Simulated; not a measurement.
Q: All-electron atom: U XXXIX in [Kr] 4d10 4f8. Method: scalar-relativistic Kohn-Sham, exchange-only LDA, spin-polarised, spherical densities, point nucleus; open shells are filled with parallel spins first (spin-orbit coupling, left out, can overturn this in heavy ions); computed with a radial shooting solver on a logarithmic mesh with Libxc functionals. Some entries of the table are withheld. Estimate them.

orbital,occ.,eigenvalue (eV),r(max) (bohr)
1s down,1,-117448.6,0.008119
1s up,1,-117448.6,0.008119
2s up,1,-23109.23,0.04828
2s down,1,-23108.67,0.04828
2p up,3,-19433.48,0.04127
2p down,3,-19432.98,0.04127
3s up,1,-6872.149,0.1366
3s down,1,-6862.982,0.1365
3p up,3,-5850.447,0.1393
3p down,3,-5840.827,0.1392
3d up,5,-4971.159,0.1137
3d down,5,-4963.532,0.1136
4s up,1,-2698.087,0.2994
4s down,1,-2685.116,0.2995
4p up,3,-2349.127,0.3179
4p down,3,-2337.008,0.3181
4d up,5,-2008.322,0.3171
4d down,5,-1996.358,0.3174
4f up,7,-1665.056,0.2673
4f down,1,-1651.361,0.2678
5s up,0,-1400.148,0.5714
5s down,0,-1393.846,0.5726
5p up,0,(1),0.6125
5p down,0,(2),0.6140

A: 
(1) 5p up eigenvalue (eV): -1259.044
(2) 5p down eigenvalue (eV): -1253.394

Cost: the run behind this took 0.36 s on one thread (processor not recorded).
